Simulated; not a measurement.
Molecular dynamics of Sn4SeS8

The input (input.yaml):

```yaml
accuracy: low
crystal:
  lattice:
    - [7.4, 0.0, 0.0]
    - [-3.7, 6.408588, 0.0]
    - [0.0, 0.0, 15.9]
  atoms:
    - { symbol: Sn, position: [0.01863608, 0.01864387, 0.14877266] }
    - { symbol: S, position: [0.34681145, 0.19128348, 0.24394028] }
    - { symbol: S, position: [0.17999993, 0.35675053, 0.05814242] }
    - { symbol: Sn, position: [0.01751946, 0.53356725, 0.14785218] }
    - { symbol: S, position: [0.34655345, 0.69066555, 0.24354394] }
    - { symbol: S, position: [0.17985937, 0.8574061, 0.05285153] }
    - { symbol: Sn, position: [0.50362262, 0.01972199, 0.14792829] }
    - { symbol: S, position: [0.84528379, 0.19225111, 0.24143226] }
    - { symbol: S, position: [0.67801981, 0.35915365, 0.05746987] }
    - { symbol: Sn, position: [0.51300363, 0.52441522, 0.15143104] }
    - { symbol: S, position: [0.84605178, 0.69042104, 0.24395473] }
    - { symbol: S, position: [0.68059991, 0.85748618, 0.05816386] }
    - { symbol: Se, position: [-0.16446287, 0.20338801, 0.37369954] }
basis:
  ecutwfc: 420.0
kpoints:
  mp_grid: { grid: [2, 2, 1] }
hamiltonian:
  xc: pbe
scf:
  occupations: { method: fermi_dirac, width: 0.02 }
  lower_state_search: "off"
md:
  timestep: 2
  n_steps: 300
  ensemble: nve
  temperature: 1400.0
  initial_velocities: maxwell_boltzmann
  seed: 400794
```

Run as:

```bash
$ dft run input.yaml --threads 2 --pin off --max-ram 5120MiB --backend cpu --events-out ev --progress --plain --runs-dir out
```

It starts from a relaxed structure.

Output, in part (step lines):

```
md step     0: t =     0.00 fs  T =  1400.0 K  F+E_penalty+E_count = -36785.69949872 eV  E_kin = 2.171568 eV  conserved = -36783.52793074 eV  (10 SCF iters)
md step     1: t =     2.00 fs  T =  1389.2 K  F+E_penalty+E_count = -36785.68261583 eV  E_kin = 2.154846 eV  conserved = -36783.52776984 eV  (9 SCF iters)
md step     2: t =     4.00 fs  T =  1359.1 K  F+E_penalty+E_count = -36785.63564557 eV  E_kin = 2.108106 eV  conserved = -36783.52753934 eV  (9 SCF iters)
md step     3: t =     6.00 fs  T =  1311.7 K  F+E_penalty+E_count = -36785.56184483 eV  E_kin = 2.034591 eV  conserved = -36783.52725394 eV  (9 SCF iters)
md step     4: t =     8.00 fs  T =  1249.7 K  F+E_penalty+E_count = -36785.46538162 eV  E_kin = 1.938452 eV  conserved = -36783.52692972 eV  (9 SCF iters)
md step     5: t =    10.00 fs  T =  1176.2 K  F+E_penalty+E_count = -36785.35107747 eV  E_kin = 1.824494 eV  conserved = -36783.52658327 eV  (5 SCF iters)
md step     6: t =    12.00 fs  T =  1094.6 K  F+E_penalty+E_count = -36785.22414447 eV  E_kin = 1.697913 eV  conserved = -36783.52623129 eV  (3 SCF iters)
md step     7: t =    14.00 fs  T =  1008.3 K  F+E_penalty+E_count = -36785.08992736 eV  E_kin = 1.564038 eV  conserved = -36783.52588904 eV  (3 SCF iters)
[... lines left out ...]
md step   299: t =   598.00 fs  T =   600.2 K  F+E_penalty+E_count = -36784.45660531 eV  E_kin = 0.930915 eV  conserved = -36783.52569058 eV  (2 SCF iters)
md step   300: t =   600.00 fs  T =   601.4 K  F+E_penalty+E_count = -36784.45846909 eV  E_kin = 0.932786 eV  conserved = -36783.52568342 eV  (9 SCF iters)
```

The steps, from the saved trajectory:

| time (fs) | T (K) | potential energy less start (eV) | conserved less start (meV/atom) |
| --- | --- | --- | --- |
| 0 | 1400 | 0.000 | 0.00 |
| 20 | 754 | 1.005 | 0.22 |
| 40 | 471 | 1.444 | 0.22 |
| 60 | 723 | 1.052 | 0.14 |
| 80 | 718 | 1.060 | 0.18 |
| 100 | 646 | 1.172 | 0.16 |
| 120 | 506 | 1.390 | 0.20 |
| 140 | 693 | 1.098 | 0.17 |
| 160 | 785 | 0.955 | 0.10 |
| 180 | 349 | 1.633 | 0.27 |
| 200 | 760 | 0.994 | 0.10 |
| 220 | 830 | 0.886 | 0.15 |
| 240 | 599 | 1.245 | 0.18 |
| 260 | 524 | 1.360 | 0.18 |
| 280 | 613 | 1.222 | 0.17 |
| 300 | 709 | 1.073 | 0.14 |
| 320 | 534 | 1.346 | 0.19 |
| 340 | 496 | 1.405 | 0.18 |
| 360 | 606 | 1.233 | 0.17 |
| 380 | 670 | 1.134 | 0.15 |
| 400 | 496 | 1.405 | 0.18 |
| 420 | 494 | 1.408 | 0.19 |
| 440 | 698 | 1.091 | 0.14 |
| 460 | 639 | 1.182 | 0.17 |
| 480 | 544 | 1.330 | 0.17 |
| 500 | 444 | 1.485 | 0.17 |
| 520 | 387 | 1.573 | 0.19 |
| 540 | 518 | 1.371 | 0.18 |
| 560 | 723 | 1.051 | 0.14 |
| 580 | 645 | 1.174 | 0.17 |
| 600 | 601 | 1.241 | 0.17 |

The run went to its last step. The conserved energy stayed within 0.28 meV per atom of its start (net change 0.17 meV per atom), so the integration is sound. A run of 0.6 ps of so small a system gives no equilibrium averages. Limits of this set-up: slab without dipole correction, a typed lattice constant that wasn't relaxed here, low accuracy level.

Mean squared displacements from the first frame to the last, about the centre of mass: Sn 0.04 Å², S 0.09 Å², Se 2.53 Å².

Last frame:

```xyz
13
Lattice="7.4000 0.0000 0.0000 -3.7000 6.4086 0.0000 0.0000 0.0000 15.9000" Properties=species:S:1:pos:R:3
Sn 0.066 -0.022 2.251
S 2.087 1.262 3.935
S 0.126 2.135 1.123
Sn -1.685 3.217 2.392
S 0.134 4.262 3.899
S -1.529 5.335 0.919
Sn 3.627 0.087 2.432
S 5.539 0.972 4.013
S 4.083 2.231 0.900
Sn 2.017 3.290 2.479
S 3.882 4.176 4.080
S 1.882 5.284 0.894
Se -2.961 2.484 5.545
```

Time of the run: 12 min on 2 threads of INTEL(R) XEON(R) PLATINUM 8581C CPU @ 2.10GHz (Emerald Rapids), on a shared host, peak memory 1.3 GiB.
